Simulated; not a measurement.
Question: These are the eigenvalues of the occupied orbitals of an atom or ion with whole-number occupations (eV). All-electron calculation, Dirac Kohn-Sham, PBE, spin-unpolarised, spherical densities, finite nucleus; Fermi nuclear charge, rms radius of each element as measured or else 0.836 A^(1/3) + 0.57 fm. Program: a radial shooting solver on a logarithmic mesh with Libxc functionals.

1s1/2: -169279.9
2s1/2: -33665.70
2p1/2: -32725.60
2p3/2: -24335.09
3s1/2: -8919.195
3p1/2: -8467.080
3p3/2: -6459.933
3d3/2: -5750.930
3d5/2: -5388.621
4s1/2: -2497.262
4p1/2: -2279.960
4p3/2: -1718.915
4d3/2: -1379.033
4d5/2: -1284.159
4f5/2: -836.8797
4f7/2: -809.5331
5s1/2: -636.0632
5p1/2: -541.8550
5p3/2: -387.7025
5d3/2: -250.2144
5d5/2: -227.8763
6s1/2: -128.7669
6p1/2: -97.4410
5f5/2: -70.2773
6p3/2: -69.0194
5f7/2: -66.1631
6d3/2: -34.1600
7s1/2: -32.3488

Which element is it, and in what charge state? The configuration may be excited.

Answer: Z = 107, bohrium, charge +3: Bh3+ in [Hg] 5f14 6p(1/2: 2, 3/2: 3) 6d(3/2: 4, 5/2: 0) 7s1. The list shows which subshells hold electrons but not how many an open one holds; the 1s level, -6220.9 hartree, gives Z - s = 111.5 by -(Z - s)^2/2, which with screening and relativity narrows Z to a few neighbours, and the depths of the outer levels then fix element, charge and occupations together.

Cost: the run behind this took 0.19 s of wall time on one thread (processor not recorded).
